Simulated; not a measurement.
Coulomb parameter of the 5f shell of the uranium ion U3+ in the model configuration [Rn] 5f2 7s1, as a second difference U = [E(n + 0.5) + E(n - 0.5) - 2 E(n)] / (0.5)^2 with all orbitals relaxed. "Bare": the charge of the atom changes with n. "Screened": the 7s shell takes up the change at fixed total charge, which measures U(5f,5f) + U(7s,7s) - 2 U(5f,7s). Calculated with a radial shooting solver on a logarithmic mesh with Libxc functionals: Dirac Kohn-Sham, PBE, spin-unpolarised, spherical densities, point nucleus; open shells are shared between the two j in proportion to 2j + 1.

| case | configuration | E - E(n) (eV) |
|---|---|---|
| start | [Rn] 5f2 7s1 | 0.000 |
| bare +0.5 | [Rn] 5f2.5 7s1 | -13.706 |
| bare -0.5 | [Rn] 5f1.5 7s1 | 17.193 |
| screened +0.5 | [Rn] 5f2.5 7s0.5 | -3.141 |
| screened -0.5 | [Rn] 5f1.5 7s1.5 | 4.081 |

U(bare) = 13.950 eV, U(screened by 7s) = 3.760 eV.

Time and hardware: 5 timed runs behind this took 0.22 to 0.4 s of wall time each (median 0.26 s), on one thread (processor not recorded).
